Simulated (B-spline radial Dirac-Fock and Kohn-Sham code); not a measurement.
**Muonic X-ray lines of ²⁴⁷Bk**

Nucleus: ²⁴⁷Bk, Fermi distribution (skin thickness 2.3 fm), rms radius 5.8153 fm (empirical formula).

The run's input, task.json:

```json
{"items": [{
  "Z": 97,
  "q": 0,
  "cfg": [[1, 0, 2], [2, 0, 2], [2, 1, 6], [3, 0, 2], [3, 1, 6], [3, 2, 10], [4, 0, 2], [4, 1, 6], [4, 2, 10], [4, 3, 14], [5, 0, 2], [5, 1, 6], [5, 2, 10], [5, 3, 9], [6, 0, 2], [6, 1, 6], [7, 0, 2]],
  "A": 247,
  "rrms": 5.8153,
  "do": "muonic",
  "nuclei": [[247, 247.070306, 5.8153, "empirical formula", "fermi"]]
}]}
```

Run with: `python xray2_run.py task.json out`

Level of theory: the Dirac equation of a negative muon with reduced mass in the field of a spherical finite nucleus, with the Uehling potential to all orders; nuclear polarisation, deformation, hyperfine structure, self-energy, higher-order vacuum polarisation, relativistic recoil and electron screening are left out; a B-spline atomic structure program. For strongly deformed nuclei the low levels mix with nuclear rotations, which this model lacks.

```
    transition  energy (keV)  point nucleus, no QED (keV)
 2p3/2 → 1s1/2          6840                        24170
 2p1/2 → 1s1/2          6578                        22950
 3p3/2 → 1s1/2         10270                        27940
 3d5/2 → 2p3/2          3317                         3854
 3d3/2 → 2p1/2          3498                         4989
 4f7/2 → 3d5/2          1318                         1315
 4f5/2 → 3d3/2          1380                         1387
 5g9/2 → 4f7/2         606.4                        603.1
6h11/2 → 5g9/2         327.5                        326.2
```

The 2p fine-structure splitting is 261.3 keV, and 2s lies 1821 keV above 2p1/2.

Values without a named source are computed, but for edge energies of neutral atoms, which are taken from tables.
